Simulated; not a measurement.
Ideal-gas functions of `[C]#C[SiH2]F` radical at 500 K and 1 bar, from a frequency run at PBE0-D4/def2-TZVP.

Molar mass 73.12 g/mol, point group Cs (symmetry number 1), electronic degeneracy 2, moments of inertia 26.524, 138.71, 159.163 u Å². Harmonic wavenumbers (cm⁻¹, unscaled): 132, 166, 325, 639, 642, 730, 877, 923, 959, 2165, 2269, 2274.

Use S(trans) = R[1.5 ln M + 2.5 ln T − 1.1517]; rotational temperatures θ = 24.2544 K / I; S(rot) = R[ln(√π/σ · √(T³/θAθBθC)) + 1.5]; for each mode x = 1.438777 ν̃/T, S = R[x/(eˣ − 1) − ln(1 − e⁻ˣ)] and H = RT x/(eˣ − 1); 1 cm⁻¹ = 0.0119627 kJ/mol; R = 8.31446 J/(mol·K).

By hand: the entropy, in J/(mol·K).

Translation 173.1. Rotation: θ = 0.9144, 0.1749, 0.1524 K, giving 110.2. Vibration, mode by mode: 16.41, 14.54, 9.17, 4.33, 4.30, 3.52, 2.52, 2.27, 2.09, 0.12, 0.09, 0.09, in all 59.5. Electronic 5.8. Sum 348.6 J/(mol·K).

By hand: H − E and G − E in kJ/mol, counted from the electronic energy.

Zero-point energy ½ × 12101 × 0.0119627 = 72.4; thermal vibration 15.9; translation, rotation and pV give 4 RT = 16.6. H − E = 104.9 kJ/mol, and G − E = 104.9 − 500 × 348.6/1000 = -69.4 kJ/mol.

Vibration gives 17 % of the entropy, 16.4 J/(mol·K) of it from the mode under 150 cm⁻¹: soft modes count most, and the harmonic formula is weakest for them.

Wall times of runs on this molecule (6 atoms): PBE0-D4/def2-TZVP relaxation, 25 s; PBE0-D4/def2-TZVP vibrational analysis, 63 s. They ran on 2 threads of AMD EPYC 7R13. The hosts were shared with other jobs. The program was a development build.
